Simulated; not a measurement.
`FC[SiH2]CI` + `CCN` → `CCNCF` + `[SiH3]CI`  (substitution at a C–Si bond)

Calculated with an electronic-structure code (gas phase, PBE0-D4/def2-TZVP geometries, no zero-point term in ΔE). CCSD(T)/CBS is the MP2 limit (def2-TZVPP, def2-QZVPP) plus CCSD(T) − MP2 in def2-TZVPP, frozen cores. Functionals use def2-TZVPP. def2 core potentials past Kr. For I outer-core shells are correlated without core-valence functions, which leaves a few kJ/mol of doubt a bond. Each species was taken in one conformer, which may not be the lowest.

Task: Is it downhill or uphill in electronic energy at CCSD(T)/CBS, and by how much? (Estimate.)

Result: The calculation gave: Uphill: ΔE = +3.6 kJ/mol.

Task: What do these levels give: PBE0-D4, ωB97X-V, MP2/def2-TZVPP, CCSD/def2-TZVPP, CCSD(T)/def2-TZVPP, HF/CBS(def2)? (An estimate is asked.)

Result: Computed: PBE0-D4 1.8, ωB97X-V -1.1, MP2/def2-TZVPP 0.2, CCSD/def2-TZVPP 0.3, CCSD(T)/def2-TZVPP 0.0, HF/CBS(def2) -4.4 kJ/mol.

Largest T1 diagnostic among the species: 0.010.

In def2-TZVPP, CCSD(T) changes the Hartree–Fock value by +4.9 kJ/mol (the triples alone add −0.2 kJ/mol) and MP2 changes it by +5.0 kJ/mol.

Wall times of runs on species here (8 to 13 atoms): PBE0-D4/def2-TZVPP single point (4 runs), 1.2 to 5.5 s each; PBE0-D4/def2-TZVP vibrational analysis (3 runs), 47 s to 2.1 min each. They ran on 2 to 4 threads of various AMD EPYC, Arm Neoverse and Intel Xeon processors (where recorded). Some hosts were shared, so the times are rough. The program was a development build.
